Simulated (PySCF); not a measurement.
Series: adamantane-like sesquioxide and sesquichalcogenide cages. Isolated molecules, 0 K electronic values unless said otherwise. Each species was relaxed from one start; no search for lower structures was made at this level. Multiplicities of some members were assumed. In the def2 sets, heavy atoms carry core potentials.

The LUMO from two functionals at the same geometries (B3LYP-D3(BJ)/def2-SVP), both in PySCF: PBE-D3(BJ)/def2-SVP and B3LYP-D3(BJ)/def2-SVP. B3LYP has the VWN-RPA correlation part, as in Gaussian. 

```json
[
 {"species": "Ga4O6", "PBE-D3(BJ)/def2-SVP (eV)": "-5.16", "B3LYP-D3(BJ)/def2-SVP (eV)": "-4.64"},
 {"species": "Al4O6", "PBE-D3(BJ)/def2-SVP (eV)": "-3.80", "B3LYP-D3(BJ)/def2-SVP (eV)": "-3.28"},
 {"species": "P4O6", "PBE-D3(BJ)/def2-SVP (eV)": "-2.35", "B3LYP-D3(BJ)/def2-SVP (eV)": "-1.52"},
 {"species": "Sc4O6", "PBE-D3(BJ)/def2-SVP (eV)": "-1.90", "B3LYP-D3(BJ)/def2-SVP (eV)": "-1.46"}
]
```

Over these rows, drawn at random from the members with no instability flagged (it was tested for open shells, ions and some series alone), PBE minus B3LYP-D3(BJ): mean -0.58 eV, from -0.83 eV to -0.44 eV.
